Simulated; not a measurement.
The numbers below are computed, except where a source is named.
Species: Hs3+. Configuration: [Rn] 5f12 6d4 7s1 7p2 (not the ground configuration). Level of theory: scalar-relativistic Kohn-Sham, r2SCAN, spin-unpolarised, spherical densities, finite nucleus; meta-GGA in the generalised Kohn-Sham scheme; Fermi nuclear charge, rms radius 5.97 fm (estimated from 0.836 A^(1/3) + 0.57 fm) (a radial shooting solver on a logarithmic mesh with Libxc functionals).

Normalised radial functions P(r) = r R(r), r in bohr:

r              5f       6p       6d
0.001389   0.0000   0.0085   0.0001
0.001898   0.0000   0.0137   0.0001
0.002592   0.0000   0.0218   0.0003
0.003542   0.0000   0.0343   0.0007
0.004838   0.0000   0.0533   0.0015
0.00661    0.0001   0.0807   0.0033
0.009103   0.0003   0.1191   0.0072
0.01244    0.0010   0.1644   0.0152
0.01699    0.0029   0.2080   0.0310
0.02321    0.0083   0.2280   0.0597
0.03171    0.0226   0.1889   0.1062
0.04332    0.0575   0.0589   0.1682
0.05918    0.1335  -0.1447   0.2226
0.08085    0.2752  -0.3003   0.2154
0.1104     0.4828  -0.2153   0.0842
0.1521     0.6812   0.1569  -0.1598
0.2078     0.6692   0.4235  -0.3134
0.2839     0.2628   0.1286  -0.1448
0.3878    -0.4725  -0.4799   0.2726
0.5298    -1.1167  -0.4975   0.4602
0.7238    -1.2448   0.3020   0.0835
0.9889    -0.9010   1.0191  -0.5539
1.351     -0.4489   0.9833  -0.8996
1.846     -0.1496   0.5044  -0.7727
2.542     -0.0293   0.1373  -0.4123
3.472     -0.0032   0.0197  -0.1382
4.744     -0.0002   0.0011  -0.0246
6.48      0.0000   0.0000  -0.0018
8.853     0.0000   0.0000  0.0000

5f: eigenvalue -97.840 eV, 1 radial node at r = 0.320 bohr, <r> = 0.773 bohr, 90 % of the charge inside 1.17 bohr. 6p: eigenvalue -94.423 eV, 4 radial nodes at r = 0.0477, 0.135, 0.303, 0.655 bohr, <r> = 1.23 bohr, 90 % of the charge inside 1.75 bohr. 6d: eigenvalue -43.821 eV, 3 radial nodes at r = 0.124, 0.319, 0.755 bohr, <r> = 1.65 bohr, 90 % of the charge inside 2.41 bohr.

Timing: the run behind this took 0.19 s (wall time) on one thread (processor not recorded).
